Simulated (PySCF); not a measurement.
Al(H)(Me)2(NH3) (C₂H₁₀AlN), SMILES N.[CH3][AlH][CH3] (of its parts, which are bonded in the computed structure), neutral, multiplicity 1.

Geometry: B3LYP-D3(BJ)/def2-SVP. The structure was generated by enumeration; whether it is a known compound was not checked.

Two levels are set side by side: TDA-PBE/def2-SVPD (PySCF) and TDA-ωB97X/def2-SVPD (PySCF). Vertical, same geometry. The lowest singlet is HOMO→LUMO 100 % with PBE and HOMO→LUMO 87 % with the other functional; states are paired by order. Differences are taken from unrounded values.

| quantity | TDA-ωB97X |
|---|---|
| lowest singlet excitation (eV) | 6.77 |
| lowest triplet excitation (TDA) (eV) | 6.65 |
| first bright state (f over 0.05) (eV) | 7.32 |
| its oscillator strength | 0.10 |

### Question
What does TDA-PBE give, and how far is it from TDA-ωB97X? (An estimate is asked for; the answer gives what the named calculation found.)

### Answer

```tsv
quantity	TDA-PBE	TDA-PBE minus TDA-ωB97X
lowest singlet excitation (eV)	4.55	-2.22
lowest triplet excitation (TDA) (eV)	4.51	-2.14
first bright state (f over 0.05) (eV)	6.24	-1.08
its oscillator strength	0.06	-0.03
```

A lower first singlet is the usual sign of a functional without exact exchange. Differences between two approximate levels are no errors against the true value.

Rough cost on one machine, each run with all the roots and properties that it gave: TDA-ωB97X against TDA-PBE about 3 times.
